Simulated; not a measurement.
The numbers below are computed, except where a source is named.
Ra II, configuration [Rn] 5f1 (not the ground configuration).

Code: a radial shooting solver on a logarithmic mesh with Libxc functionals. Model: scalar-relativistic Kohn-Sham, PBE, spin-polarised, spherical densities, finite nucleus; open shells are filled with parallel spins first (spin-orbit coupling, left out, can overturn this in heavy ions); Fermi nuclear charge, rms radius 5.7211 fm.

Energy parts (eV):
total: -679265.64
kinetic: 784429.16
electron-nucleus: -1707222.70
Hartree: 255393.16
exchange-correlation: -11865.27

Orbitals (lengths in bohr, moments of r in powers of bohr):
| orbital | occ. | eigenvalue (eV) | <r^4> |
|---|---|---|---|
| 1s down | 1 | -104125.2 | 2.475e-07 |
| 1s up | 1 | -104125.2 | 2.475e-07 |
| 2s down | 1 | -19142.31 | 0.00003462 |
| 2s up | 1 | -19142.31 | 0.00003462 |
| 2p down | 3 | -16138.93 | 0.00003024 |
| 2p up | 3 | -16138.93 | 0.00003024 |
| 3s up | 1 | -4752.307 | 0.001227 |
| 3s down | 1 | -4752.294 | 0.001227 |
| 3p up | 3 | -3908.054 | 0.001420 |
| 3p down | 3 | -3908.040 | 0.001420 |
| 3d up | 5 | -3122.826 | 0.001092 |
| 3d down | 5 | -3122.816 | 0.001092 |
| 4s up | 1 | -1169.586 | 0.02552 |
| 4s down | 1 | -1169.577 | 0.02552 |
| 4p up | 3 | -893.1935 | 0.03484 |
| 4p down | 3 | -893.1867 | 0.03484 |
| 4d up | 5 | -597.2785 | 0.04480 |
| 4d down | 5 | -597.2715 | 0.04480 |
| 4f up | 7 | -277.4544 | 0.05758 |
| 4f down | 7 | -277.4425 | 0.05757 |
| 5s up | 1 | -247.0573 | 0.5058 |
| 5s down | 1 | -247.0113 | 0.5055 |
| 5p up | 3 | -164.5510 | 0.8454 |
| 5p down | 3 | -164.4805 | 0.8445 |
| 5d up | 5 | -74.1760 | 1.988 |
| 5d down | 5 | -74.0659 | 1.983 |
| 6s up | 1 | -40.1980 | 14.53 |
| 6s down | 1 | -39.9868 | 14.46 |
| 6p up | 3 | -22.0338 | 37.33 |
| 6p down | 3 | -21.7783 | 36.93 |
| 5f up | 1 | -2.3882 | 3037 |

The highest occupied level is 5f up at -2.388 eV. Summed over all electrons, <r^2> = 92.75 bohr^2, which gives a Langevin (diamagnetic) susceptibility term of -73.5 x 10^-6 cm^3/mol. Spin moment in Bohr magnetons: 1. The spin density at the nucleus is -3.267 e/bohr^3 (1s 0.015, 2s -0.028, 3s -0.269, 4s 0.254, 5s -1.530, 6s -1.709). The density falls to 0.001 e/bohr^3 at r = 4.25 bohr.

Time and hardware: the run behind this needed 0.4 s of wall time on one thread (processor not recorded).
